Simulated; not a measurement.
Task: All-electron atom: Lr75+ in [Ar] 3d10 (the NIST ground configuration). Calculated with a radial shooting solver on a logarithmic mesh with Libxc functionals: scalar-relativistic Kohn-Sham, exchange-only LDA, spin-polarised, spherical densities, point nucleus. Some entries of the table are withheld. Estimate them.

orbital  occ.  eigenvalue (eV)  <r^2> (bohr^2)
1s          2              (1)             (2)
2s          2              (3)             (4)
2p          6              (5)        0.002622
3s          2        -12885.05         0.01694
3p          6        -11135.37         0.01889
3d         10        -9965.523         0.01562

Result: 
(1) 1s eigenvalue (eV): -159652.6
(2) 1s <r^2> (bohr^2): 0.0001856
(3) 2s eigenvalue (eV): -35473.08
(4) 2s <r^2> (bohr^2): 0.002721
(5) 2p eigenvalue (eV): -29118.77

Timing: the run behind this needed 0.16 s (wall time) on one thread (processor not recorded).
